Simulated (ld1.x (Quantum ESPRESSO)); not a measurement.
**Pseudopotential generation for Po (Z = 84): RRKJ, PBE, scalar-relativistic.**

Input for ld1.x (Quantum ESPRESSO) 7.5:

```
&input
   title='Po', zed=84., rel=1, dft='PBE', iswitch=3,
   config='[Xe] 4f14 5d10 6s2 6p4',
   nld=3, rlderiv=2.65, eminld=-4.0, emaxld=5.0, deld=0.02
 /
 &inputp
   pseudotype=2, tm=.false., lloc=2,
   nlcc=.false.,
   file_pseudopw='Po.UPF', file_wfcaegen='ae.wfc', file_wfcncgen='nc.wfc', file_beta='beta', file_chi='chi'
 /
3
6S  1  0   2.00   0.00  1.65  1.65  0.0
6P  2  1   4.00   0.00  2.45  2.45  0.0
5D  3  2  10.00   0.00  1.35  1.35  0.0
 &test
   configts(1)='5d10 6s2 6p4'
 /
```

Command:

```bash
ld1.x < Po.in > Po.out
```

Output (shortened: banner, matrices, multipoles, cross overlaps and the repeated all-electron block are left out):

```
[... start of the log left out ...]

     s(1S/1S) =  1.000000  <r> =   0.0155  <r2> =    0.0003  r(max) =   0.0095
     s(2S/2S) =  1.000000  <r> =   0.0654  <r2> =    0.0051  r(max) =   0.0554
     s(2P/2P) =  1.000000  <r> =   0.0597  <r2> =    0.0044  r(max) =   0.0465
     s(3S/3S) =  1.000000  <r> =   0.1687  <r2> =    0.0326  r(max) =   0.1563
     s(3P/3P) =  1.000000  <r> =   0.1711  <r2> =    0.0340  r(max) =   0.1563
     s(4S/4S) =  1.000000  <r> =   0.3700  <r2> =    0.1544  r(max) =   0.3479
     s(4P/4P) =  1.000000  <r> =   0.3954  <r2> =    0.1775  r(max) =   0.3703
     s(3D/3D) =  1.000000  <r> =   0.1551  <r2> =    0.0281  r(max) =   0.1280
     s(5S/5S) =  1.000000  <r> =   0.8092  <r2> =    0.7329  r(max) =   0.7552
     s(5P/5P) =  1.000000  <r> =   0.9208  <r2> =    0.9546  r(max) =   0.8346
     s(4D/4D) =  1.000000  <r> =   0.4143  <r2> =    0.1979  r(max) =   0.3750
     s(4F/4F) =  1.000000  <r> =   0.4290  <r2> =    0.2190  r(max) =   0.3351
     s(5D/5D) =  1.000000  <r> =   1.1747  <r2> =    1.5909  r(max) =   0.9942
     s(6S/6S) =  1.000000  <r> =   2.0552  <r2> =    4.7726  r(max) =   1.7890
     s(6P/6P) =  1.000000  <r> =   2.8232  <r2> =    9.2081  r(max) =   2.2972

     ------------------------ End of All-electron run ------------------------

     --------------------- Generating NC pseudopotential ---------------------

      Generating local pot.: lloc=2, matching radius rcloc =   1.3500

      Wfc   6S  rcut= 1.639  Estimated cut-off energy=       45.14 Ry
      This function has    0 nodes for 0 < r <    1.639

      Wfc   6P  rcut= 2.445  Estimated cut-off energy=       29.20 Ry
     l=   1 Node at 0.51257061
      This function has    1 nodes for 0 < r <    2.445

 %%%%%%%%%%%%%%%%%%%%%%%%%%%%%%%%%%%%%%%%%%%%%%%%%%%%%%%%%%%%%%%%%%%%%%%%%%%%%%
     Error in routine compute_phi (1):
     phi has nodes before r_c
 %%%%%%%%%%%%%%%%%%%%%%%%%%%%%%%%%%%%%%%%%%%%%%%%%%%%%%%%%%%%%%%%%%%%%%%%%%%%%%

     stopping ...
```

The run stopped because the RRKJ expansion in Bessel functions gave a pseudo-wave with a node inside its radius.

The run took about 0.69 s on one core of a shared server CPU.
